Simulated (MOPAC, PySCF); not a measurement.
[Mo(NH2)5(CH3)], neutral singlet in the gas phase. 

Cartesian coordinates (Å):
```xyz
20

Mo    -0.1418    -0.0429     0.0958
N      0.4748    -1.6626     1.1228
H     -0.1641    -2.1741     1.7423
H      1.4467    -1.8509     1.3957
N      0.1632     0.9316     1.8155
H      0.1583     1.9477     1.9680
H      0.4968     0.4588     2.6609
N     -1.9007    -0.9154     0.1656
H     -2.6971    -0.4141     0.5774
H     -2.1692    -1.8465    -0.1682
N     -0.3707     1.8663    -0.4534
H     -0.2467     2.7029     0.1300
H     -0.4779     2.1437    -1.4337
N     -0.2719    -0.4291    -1.8786
H     -1.1815    -0.4839    -2.3513
H      0.4630    -0.2250    -2.5663
C      1.9730    -0.2386    -0.5125
H      2.2110     0.5608    -1.2430
H      2.1617    -1.2309    -0.9610
H      2.6122    -0.0981     0.3827
```
Charge 0, spin multiplicity 1.

All levels are single points at this geometry (BP86-D3(BJ)/def2-SVP); Pople sets use spherical d functions. Orbital energies aren't observables, and empty levels follow the basis.

AM1 in MOPAC gives HOMO (eV) = -8.81.

**Question.** Estimate the HOMO (eV) from each of these levels: B3LYP-D3(BJ)/def2-TZVP in PySCF; TPSSh-D3(BJ)/def2-TZVP in PySCF; B3LYP/6-31G* (LANL2DZ on Mo) in PySCF; B3LYP/LANL2DZ in PySCF; M06-2X/6-31G* (LANL2DZ on Mo) in PySCF; PBE/6-31G* (LANL2DZ on Mo) in PySCF; HF/6-31G* (LANL2DZ on Mo) in PySCF; PM6 in MOPAC.

**Answer.** 
| level | HOMO (eV) |
|---|---|
| B3LYP-D3(BJ)/def2-TZVP in PySCF | -5.95 |
| TPSSh-D3(BJ)/def2-TZVP in PySCF | -5.46 |
| B3LYP/6-31G* (LANL2DZ on Mo) in PySCF | -5.46 |
| B3LYP/LANL2DZ in PySCF | -5.58 |
| M06-2X/6-31G* (LANL2DZ on Mo) in PySCF | -6.99 |
| PBE/6-31G* (LANL2DZ on Mo) in PySCF | -4.44 |
| HF/6-31G* (LANL2DZ on Mo) in PySCF | -8.87 |
| PM6 in MOPAC | -7.36 |
